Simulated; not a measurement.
Harmonic frequencies (cm⁻¹) at PBE0-D4/def2-TZVP from the program: 177, 262, 344, 384, 428, 623, 654, 688, 769, 809, 899, 974, 1193, 1430, 1627, 2312, 3684, 3909.

Each molecule was computed in one conformer, which needn't be the lowest.

Problem. Which molecule is it?
A. `N[SiH]1OC1=O`
B. `O=C=N[SiH2]O`
C. `OC1=N[SiH]1O`
D. `N=C1O[SiH]1O`

Solution. C.

Wall times of runs on species here: PBE0-D4/def2-TZVP vibrational analysis (4 runs), 94 s to 2.4 min each. They ran on 2 threads of various Arm Neoverse and Intel Xeon processors. Shared hosts; development build.
